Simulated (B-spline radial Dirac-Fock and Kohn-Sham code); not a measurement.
Ionisation of each subshell: Lr¹³⁺

System: the Lr¹³⁺ ion in the configuration [Rn] 5f4 (tabulated as the ground configuration, which this calculation does not bear out); nuclear rms radius 5.9465 fm (A = 266).

Level of theory: relaxed Dirac-Fock hole states (ΔSCF) with Breit and QED corrections and a finite nucleus; a radial B-spline solver. Correlation energy is missing from these numbers. Energies are counted from the vacuum level.

All terms are in eV, carry their sign (relaxation lowers the binding energy) and add up to the binding energy; ⟨r⟩ is the mean radius of the orbital in the initial state.

| subshell | −ε (Koopmans) | relaxation | Breit | QED | binding energy | ⟨r⟩ (bohr) |
| --- | --- | --- | --- | --- | --- | --- |
| 1s | 154459.8 | -110.96 | -719.05 | -385.72 | 153244.1 | 0.011 |
| 2s | 30612.8 | -63.50 | -95.26 | -68.98 | 30385.0 | 0.047 |
| 2p1/2 | 29632.8 | -70.44 | -158.16 | -9.78 | 29394.4 | 0.037 |
| 2p3/2 | 22798.2 | -61.44 | -75.72 | -9.87 | 22651.2 | 0.049 |
| 3s | 8302.5 | -33.95 | -19.83 | -16.03 | 8232.7 | 0.123 |
| 3p1/2 | 7851.0 | -35.92 | -33.15 | -2.75 | 7779.2 | 0.115 |
| 3p3/2 | 6216.7 | -31.08 | -14.85 | -2.78 | 6168.0 | 0.136 |
| 3d3/2 | 5523.7 | -35.26 | -13.93 | 1.03 | 5475.5 | 0.117 |
| 3d5/2 | 5219.6 | -33.77 | -9.27 | 0.32 | 5176.8 | 0.123 |
| 4s | 2502.7 | -14.16 | -4.90 | -4.42 | 2479.3 | 0.265 |
| 4p1/2 | 2290.2 | -14.49 | -8.32 | -0.63 | 2266.7 | 0.262 |
| 4p3/2 | 1834.7 | -12.10 | -3.16 | -0.68 | 1818.8 | 0.300 |
| 4d3/2 | 1502.5 | -12.64 | -2.59 | 0.34 | 1487.6 | 0.293 |
| 4d5/2 | 1422.7 | -11.98 | -1.40 | 0.16 | 1409.5 | 0.304 |
| 4f5/2 | 985.5 | -13.30 | -0.31 | 0.35 | 972.3 | 0.286 |
| 4f7/2 | 963.2 | -12.95 | 0.23 | 0.27 | 950.8 | 0.291 |
| 5s | 809.5 | -4.45 | -1.24 | -1.21 | 802.6 | 0.533 |
| 5p1/2 | 716.4 | -4.30 | -2.07 | -0.13 | 709.9 | 0.546 |
| 5p3/2 | 592.0 | -3.34 | -0.66 | -0.15 | 587.9 | 0.619 |
| 5d3/2 | 450.3 | -3.01 | -0.43 | 0.12 | 446.9 | 0.661 |
| 5d5/2 | 430.7 | -2.78 | -0.15 | 0.07 | 427.9 | 0.684 |
| 5f | 270.5 | -2.00 | 0.17 | 0.09 | 268.7 | 0.796 |
| 6s | 311.9 | -0.71 | -0.34 | -0.34 | 310.5 | 1.040 |
| 6p1/2 | 273.5 | -0.69 | -0.55 | -0.03 | 272.3 | 1.090 |
| 6p3/2 | 238.9 | -0.47 | -0.17 | -0.03 | 238.3 | 1.222 |

For the deepest level, K (1s), the Breit terms make up -0.469 % of the binding energy, QED -0.252 % and orbital relaxation -0.072 %.
